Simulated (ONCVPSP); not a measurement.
Pb: ONCV pseudisation with PBE, scalar-relativistic reference atom.

ONCVPSP 4.0.1 was run on this input:

```
# ATOM AND REFERENCE CONFIGURATION
# atsym  z   nc   nv     iexc    psfile
  Pb 82.00   10    5        4      upf
#
#   n    l    f
    1    0    2.00
    2    0    2.00
    2    1    6.00
    3    0    2.00
    3    1    6.00
    3    2   10.00
    4    0    2.00
    4    1    6.00
    4    2   10.00
    4    3   14.00
    5    0    2.00
    5    1    6.00
    5    2   10.00
    6    0    1.75
    6    1    2.25
#
# PSEUDOPOTENTIAL AND OPTIMIZATION
# lmax
    2
#
#   l,   rc,      ep,       ncon, nbas, qcut
    0    1.15    0.00    3    7   12.90
    1    1.70    0.00    3    6    8.60
    2    1.45    0.00    4    9   11.80
#
# LOCAL POTENTIAL
# lloc, lpopt,  rc(5),   dvloc0
    4    5    1.10    4.00
#
# VANDERBILT-KLEINMAN-BYLANDER PROJECTORs
# l, nproj, debl
    0    2    2.20
    1    2    2.00
    2    1    3.00
#
# MODEL CORE CHARGE
# icmod, fcfact, rcfact
    0    0.00    0.00
#
# LOG DERIVATIVE ANALYSIS
# epsh1, epsh2, depsh
   -7.00    5.00    0.04
#
# OUTPUT GRID
# rlmax, drl
    6.00    0.01
#
# TEST CONFIGURATIONS
# ncnf
    4
# nvcnf
#   n    l    f
    5
    5    0    2.00
    5    1    6.00
    5    2   10.00
    6    0    2.00
    6    1    2.00
#
    5
    5    0    2.00
    5    1    6.00
    5    2   10.00
    6    0    2.00
    6    1    1.00
#
    5
    5    0    2.00
    5    1    6.00
    5    2   10.00
    6    0    2.00
    6    1    0.00
#
    5
    5    0    2.00
    5    1    6.00
    5    2    9.00
    6    0    2.00
    6    1    3.00
#
```

Command:

```bash
oncvpsp.x < Pb.dat > Pb.out
```

The program printed (shortened: citation, most of the input echo, consistency checks and plot data are left out):

```
ONCVPSP  (Optimized Norm-Conservinng Vanderbilt PSeudopotential)
scalar-relativistic version 4.0.1

#   n    l    f        energy (Ha)
    1    0    2.00    -3.2390519E+03
    2    0    2.00    -5.7934578E+02
    2    1    6.00    -4.9683954E+02
    3    0    2.00    -1.3908649E+02
    3    1    6.00    -1.1543511E+02
    3    2   10.00    -9.1341877E+01
    4    0    2.00    -3.1503852E+01
    4    1    6.00    -2.3754869E+01
    4    2   10.00    -1.4793885E+01
    4    3   14.00    -4.9009373E+00
    5    0    2.00    -5.3151163E+00
    5    1    6.00    -3.1715991E+00
    5    2   10.00    -7.9434204E-01
    6    0    1.75    -4.5306448E-01
    6    1    2.25    -1.3543150E-01

Reference configufation results
  iterations    22
  all-electron total energy (Ha)   -2.08818285D+04

Begin loop to  construct optimized pseudo wave functions
and semi-local pseudopoentials for all angular momenta

Calculating optimized projector #   1

 for l=   0

    Fraction of norm inside rc  0.863703
    Optimizing pswf for qcut=  12.90 a_B^-1,  ecut=  83.23 Ha
    Residual kinetic energy error=  1.85D-07 Ha
 ERROR pspot:  first pseudo wave function has node,          program will stop
 ERROR pspot: try changing psp parameters for this l
```

The run stopped because the optimised pseudo-wave of the first projector has a node, so the radial equation cannot be inverted for a potential.

The run took about 0.22 s on one core of a shared server CPU.
